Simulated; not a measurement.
The numbers below are computed, except where a source is named.
Species: the iridium ion Ir4+. Configuration: [Kr] 4d10 4f14 5s1.75 5p6 5d5 5f0.25 (fractional occupations, a model configuration).

Level of theory: Dirac Kohn-Sham, LDA (Slater exchange, Perdew-Wang correlation), spin-unpolarised, spherical densities, point nucleus; open shells fill j = l - 1/2 first (a radial shooting solver on a logarithmic mesh with Libxc functionals).

Energy parts (hartree):
total: -17843.1032
kinetic: 20335.6071
electron-nucleus: -44666.1929
Hartree: 6824.5367
exchange-correlation: -337.0541

Orbitals (lengths in bohr, moments of r in powers of bohr; <r^-3> diverges for s and p1/2; r(max) is where P^2 peaks; r(90%) holds 90 % of the orbital's charge):
orbital  occ.  eigenvalue (hartree)  <r^-3>   r(max)       <r^4>  r(90%)
1s1/2       2             -2793.296       -  0.01082   4.818e-07  0.0318
2s1/2       2             -489.8426       -  0.06253  0.00007093   0.114
2p1/2       2             -469.4136       -  0.04621  0.00004237   0.100
2p3/2       4             -409.6567   18740  0.05337  0.00006398   0.111
3s1/2       2             -115.9486       -   0.1760    0.002598   0.280
3p1/2       2             -106.7850       -   0.1644    0.002275   0.271
3p3/2       4             -93.70315    4307   0.1791    0.003085   0.293
3d3/2       4             -78.36485   750.0   0.1397    0.002063   0.265
3d5/2       6             -75.53582   628.5   0.1437    0.002262   0.272
4s1/2       2             -26.14893       -   0.3978     0.05952   0.608
4p1/2       2             -22.28471       -   0.3965     0.06409   0.621
4p3/2       4             -19.18117    1023   0.4270     0.08666   0.669
4d3/2       4             -12.83810   158.3   0.4211      0.1064   0.706
4d5/2       6             -12.26188   129.7   0.4306      0.1168   0.723
4f5/2       6              -4.18113   25.84   0.3918      0.2482   0.859
4f7/2       8              -4.06595   24.59   0.3966      0.2634   0.871
5s1/2    1.75              -5.39355       -   0.8885       1.611    1.39
5p1/2       2              -4.16022       -   0.9415       2.283    1.52
5p3/2       4              -3.63649   170.7    1.020       3.182    1.65
5d3/2       4              -1.95163   16.87    1.227       9.291    2.16
5d5/2       1              -1.89146   13.65    1.259       10.27    2.22
5f5/2    0.25              -0.69375  0.5301    2.624       190.6    4.65
5f7/2       0              -0.69157  0.5161    2.642       194.1    4.67
6s1/2       0              -1.59448       -    2.071       44.11    3.17
6p1/2       0              -1.27988       -    2.328       72.75    3.60
6p3/2       0              -1.18910   30.49    2.503       94.14    3.84
6d3/2       0              -0.77964   3.227    3.353       292.8    5.11
6d5/2       0              -0.76795   2.693    3.416       311.2    5.19
6f5/2       0              -0.40996  0.2752    6.114        2401    8.64
6f7/2       0              -0.40880  0.2680    6.137        2432    8.67

The highest occupied level is 5f5/2 at -18.878 eV. The configuration is held as typed, so some empty levels lie below it. Summed over all electrons, <r^2> = 35.10 bohr^2, which gives a Langevin (diamagnetic) susceptibility term of -27.8 x 10^-6 cm^3/mol. The density falls to 0.001 e/bohr^3 at r = 3.35 bohr.

The calculation behind this took 0.23 s of wall time on one thread (processor not recorded).
